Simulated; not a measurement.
Born–Oppenheimer molecular dynamics of C3H5BO2 (11 atoms, charge 0, multiplicity 1). It starts from a relaxed structure.

All numbers below come from an electronic-structure code, UKS PBE-D4/STO-3G.

| Property | Result |
| --- | --- |
| ensemble | NVT, Langevin thermostat |
| time step | 0.5 fs |
| steps asked | 218 |
| set temperature | 1000 K |
| friction | 0.02 /fs |
| seed | 764961 |

First frame:

```xyz
11
Properties=species:S:1:pos:R:3
C -0.697 -0.906 1.118
B 0.110 0.050 0.154
C 0.639 -0.134 -1.324
O -0.416 0.933 -1.126
C 0.510 1.522 0.299
O 0.771 2.711 0.436
H -0.006 -1.463 1.779
H -1.270 -1.655 0.542
H -1.407 -0.361 1.767
H 0.223 -0.982 -1.904
H 1.609 0.228 -1.720
```

Problem. How far do the bonds stretch over the last three quarters of this one trajectory? (Pairs bonded in most of those frames.)

Solution. 
```json
{"bond": "C1–B2", "mean (Å)": "1.601", "spread (Å)": "0.042", "shortest": "1.54", "longest": "1.69"}
{"bond": "C1–H7", "mean (Å)": "1.119", "spread (Å)": "0.043", "shortest": "1.03", "longest": "1.19"}
{"bond": "C1–H8", "mean (Å)": "1.117", "spread (Å)": "0.045", "shortest": "1.02", "longest": "1.22"}
{"bond": "C1–H9", "mean (Å)": "1.117", "spread (Å)": "0.029", "shortest": "1.05", "longest": "1.18"}
{"bond": "B2–C3", "mean (Å)": "1.592", "spread (Å)": "0.045", "shortest": "1.52", "longest": "1.69"}
{"bond": "B2–O4", "mean (Å)": "1.665", "spread (Å)": "0.098", "shortest": "1.45", "longest": "1.81"}
{"bond": "B2–C5", "mean (Å)": "1.545", "spread (Å)": "0.035", "shortest": "1.47", "longest": "1.60"}
{"bond": "C3–O4", "mean (Å)": "1.510", "spread (Å)": "0.044", "shortest": "1.44", "longest": "1.60"}
{"bond": "C3–H10", "mean (Å)": "1.117", "spread (Å)": "0.036", "shortest": "1.04", "longest": "1.20"}
{"bond": "C3–H11", "mean (Å)": "1.115", "spread (Å)": "0.039", "shortest": "1.03", "longest": "1.21"}
{"bond": "O4–C5", "mean (Å)": "1.790", "spread (Å)": "0.105", "shortest": "1.65", "longest": "1.97"}
{"bond": "C5–O6", "mean (Å)": "1.228", "spread (Å)": "0.025", "shortest": "1.18", "longest": "1.27"}
```

Mean temperature of the second half: 954 K. A run of 0.11 ps of so small a system gives no equilibrium averages. Limits of this set-up: minimal basis.

Run time: 15 min on 1 thread of Intel(R) Xeon(R) Platinum 8259CL CPU @ 2.50GHz (Skylake/Cascade Lake), on a shared host, peak memory 0.13 GiB.
